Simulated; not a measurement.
Results of a calculation; reference values are marked as such.
Task: Spin polarisation of the 6d1 shell in the rutherfordium ion Rf+. Start: [Rn] 5f14 6d(up 0.5, down 0.5) 7s2; electrons of 6d are moved from spin down to spin up, other shells keep equal spins. Level of theory: scalar-relativistic Kohn-Sham, r2SCAN, spin-polarised, spherical densities, finite nucleus; meta-GGA in the generalised Kohn-Sham scheme; Fermi nuclear charge, rms radius of each element as measured or else 0.836 A^(1/3) + 0.57 fm (a radial shooting solver on a logarithmic mesh with Libxc functionals). Estimate the energy gained and the exchange splitting at a moment of 1 Bohr magnetons.

Result: At moment 1 the spin-polarisation energy is -0.215 eV and the 6d exchange splitting 0.837 eV, that is 0.837 eV per Bohr magneton; E = -I m^2/4 would give I = 0.859 eV.

Of two timed runs behind this, the shorter needed 0.32 s of wall time and the longer 0.36 s, on one thread (processor not recorded).
